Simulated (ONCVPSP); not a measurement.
# copper: ONCV pseudisation with PBE, scalar-relativistic reference atom.

| Item | Value |
| --- | --- |
| Element | copper |
| Generator | ONCVPSP 4.0.1 |
| Type | optimised norm-conserving Vanderbilt (ONCV) |
| Functional | PBE |
| Relativity | scalar-relativistic |
| Frozen core | [Ne] |
| Valence charge | 19 |
| Reference configuration | 3s2 3p6 3d10 4s1 |
| Partial waves | 3s+4s: rc 1.15 bohr, ncon 3, nbas 7, qcut 13 1/bohr, 2 projectors; 3p: rc 0.75 bohr, ncon 4, nbas 7, qcut 8.8 1/bohr, 3 projectors, debl 1.3 Ha; 3d: rc 1.55 bohr, ncon 4, nbas 9, qcut 11.9 1/bohr, 1 projector |
| Local potential | polynomial inside 0.70 bohr (lpopt 4, dvloc0 -1 Ha) |
| Core correction | Teter function, fcfact 3.25, rcfact 1.3 |

In the p channel the program set the typed energies aside and used -2.651, 0.250, 1.550 Ha.

All-electron outer shells of the reference configuration (PBE, scalar-relativistic, ld1.x):

| shell | level (eV) | outermost node (bohr) | outermost maximum (bohr) |
| --- | --- | --- | --- |
| 2p | -916.98 | – | 0.16 |
| 3s | -114.70 | 0.29 | 0.61 |
| 3p | -72.14 | 0.26 | 0.62 |
| 3d | -5.04 | – | 0.60 |
| 4s | -4.61 | 0.89 | 2.27 |

Calculated quality:

```json
{"Cutoffs needed": "99 Ha and 240 Ha (the cutoffs (Ha) at which the residual kinetic energy of the hardest occupied pseudo-wave falls to 1 and 0.1 mHa per electron)", "Ghost test": "ghosts flagged at negative energy: p at -1965.6 eV; no localised positive-energy state flagged; a true bound ghost makes a file unfit for plane-wave use", "Configuration tests": "1 of 4 tests not solved or not reliable", "rms error of d²Exc/dni dnj": "1.72 mHa without and 0.45 mHa with the model core"}
```

Generation and tests took about 4.3 s on one core of a shared server CPU.
